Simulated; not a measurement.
Species: neutral oganesson. Configuration: [Rn] 5f14 6d10 7s1 7p6 6f1 (a chosen configuration; the ground configuration is not known). All-electron calculation, scalar-relativistic Kohn-Sham, PBE, spin-unpolarised, spherical densities, point nucleus. Program: a radial shooting solver on a logarithmic mesh with Libxc functionals.

Local quantities along the radius. ELF = 1/(1 + alpha^2) is the electron localisation function; alpha = (tau - tau_W)/tau_unif compares the Pauli kinetic energy density with that of the uniform gas; s = |grad rho|/(2 (3 pi^2)^(1/3) rho^(4/3)) is the reduced gradient; 4 pi r^2 rho is in e/bohr; -r V(r) is the screened charge that the Kohn-Sham potential presents (atomic units). tau is taken from the large components.

r (bohr)	ELF	alpha	s	4 pi r^2 rho	-r V(r)
0.001571	0.999	0.02816	0.8631	140.9	116.4
0.002269	0.998	0.04881	0.8063	171.1	115.7
0.003305	0.991	0.09724	0.7925	192.7	114.7
0.004776	0.953	0.2223	0.8157	195.2	113.3
0.006956	0.745	0.5845	0.8334	176.7	111.5
0.01005	0.383	1.270	0.6919	156.9	109.0
0.01464	0.393	1.243	0.3690	173.1	105.6
0.02115	0.690	0.6698	0.2987	229.0	101.3
0.03056	0.736	0.5995	0.4274	250.2	95.72
0.0445	0.404	1.215	0.4457	204.7	88.57
0.0643	0.493	1.014	0.1929	222.4	80.12
0.09365	0.675	0.6936	0.3396	245.2	70.01
0.1353	0.347	1.371	0.3067	176.9	58.93
0.1971	0.670	0.7023	0.2271	200.3	47.23
0.2847	0.438	1.133	0.5018	118.1	36.13
0.4147	0.536	0.9298	0.1918	87.66	25.87
0.5992	0.552	0.9009	0.4254	65.98	17.18
0.8727	0.484	1.033	0.4234	33.47	10.61
1.261	0.521	0.9581	0.5828	17.25	6.330
1.836	0.397	1.231	0.6472	7.121	3.641
2.653	0.639	0.7524	0.8840	3.193	2.271
3.864	0.436	1.137	2.103	0.6703	1.452
5.583	0.003	17.00	5.904	0.04734	1.058
8.132	0.000	45.06	0.5722	0.01858	0.8365
11.75	0.004	15.57	0.1290	0.05259	0.7967
17.11	0.011	9.350	0.8534	0.07759	0.7650
24.72	0.003	17.62	3.988	0.02076	0.4889
36.01	0.000	146.1	19.82	0.0005973	0.2089

On this mesh the ELF has minima near r = 0.012, 0.053, 0.14, 0.34, 0.73, 1.8 bohr, which separate the shells, and maxima near 0.025 (0.76), 0.094 (0.68), 0.20 (0.67), 0.50 (0.65), 1.0 (0.57), 2.7 (0.64).

Cost: the run behind this took 0.37 s of wall time on one thread of Arm Neoverse N1. The host was shared with other jobs, which can slow a run.
